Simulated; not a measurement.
# Ligand exchange: Sn(CH3)3Cl + SiH(CH3)3 → SnH(CH3)3 + Si(CH3)3Cl

Gas-phase species: Sn(CH3)3Cl (trimethyltin chloride), singlet; SiH(CH3)3 (trimethylsilane), singlet; SnH(CH3)3, singlet; Si(CH3)3Cl (chlorotrimethylsilane), singlet. The partners trade Cl for H: Sn–Cl and Si–H bonds give way to Sn–H and Si–Cl.

Shapes, held fixed at every level: PBE0-D4/def2-TZVP. Programs: an electronic-structure code. The zero-point and thermal change to 298 K, harmonic and unscaled (PBE0-D4/def2-TZVP), is -3.0 kJ/mol.

```
                level                    kind  ΔH(298 K) (kJ/mol)  less CCSD(T)/def2-TZVPP
          HF/def2-SVP            Hartree–Fock                +7.1                    +12.4
     SPW92/def2-TZVPP                     LDA               -12.6                     -7.3
    PBE-D4/def2-TZVPP                     GGA                -3.5                     +1.8
r2SCAN0-D4/def2-TZVPP           global hybrid                -4.7                     +0.6
   wB97X-V/def2-TZVPP  range-separated hybrid                -3.3                     +2.0
     CCSD(T)/def2-SVP   coupled cluster or CI                -1.5                     +3.8
        CCSD/def2-SVP   coupled cluster or CI                -0.8                     +4.5
   CCSD(T)/def2-TZVPP   coupled cluster or CI                -5.3                      0.0
```

The highest level, CCSD(T)/def2-TZVPP, gives ΔH(298 K) = -5.3 kJ/mol; the levels span -12.6 to +7.1. They disagree on the sign: 1 of 8 are positive. The column of differences is taken from that level and isn't an error. No measured value is set beside it here. For atoms past krypton def2 sets carry core potentials with scalar relativity. Outer-core shells of Sn are correlated, in sets that cover them unevenly.

Cost: 28 timed runs behind this (inputs of 14 atoms) needed 1.2 s to 16 min of wall time each (median 11 s), on 2 to 4 threads of AMD EPYC 7R13 or Arm Neoverse V1 (where recorded), plus one NVIDIA H100 GPU for 7 of the runs. Some hosts and some GPUs were shared, and the program was a development build.
